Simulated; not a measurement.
Someone proposes this structure and relaxes it. CI2, start shape: linear.

```xyz
3

C      0.0000     0.0000     0.0000
I      0.0000     0.0000     2.1913
I      0.0000     0.0000    -2.1913
```
Charge 0, spin multiplicity 1.

The numbers are results of PBE/def2-TZVP with def2 ECPs, restricted as run, not measurements.

After 4 energy evaluations the energy has fallen by 11.90 kJ/mol and the intended bonds are there, in a shape that is linear. The end point (D∞h): saddle of order 2, 484i, 484i cm⁻¹. The lowest imaginary mode moves mainly C1. The symmetry of the start probably held the run here.
Pushed off the saddle, the structure relaxes by a further 200.7 kJ/mol and now the bonds are those of the previous point, in a shape that is bent, 112° (now against before: C–I 2.11 against 2.30 Å; sorted bond angles differing by up to 68°). The end point (C2v): minimum.

Final geometry:
```xyz
3

C      0.0000     0.8471     0.0000
I      0.0000    -0.3330     1.7551
I      0.0000    -0.3330    -1.7551
```

The multiplicity was held at 1; other spin states were not compared, and one may lie lower. Bonds are judged by distance (1.2 times the sum of covalent radii, 1.32 for bridging hydrogen, 1.5 where pieces are held stiffly; atoms across a flat four-ring of two O, N, S or halogen bridges, and doubly bridged s-block atoms, are not joined).
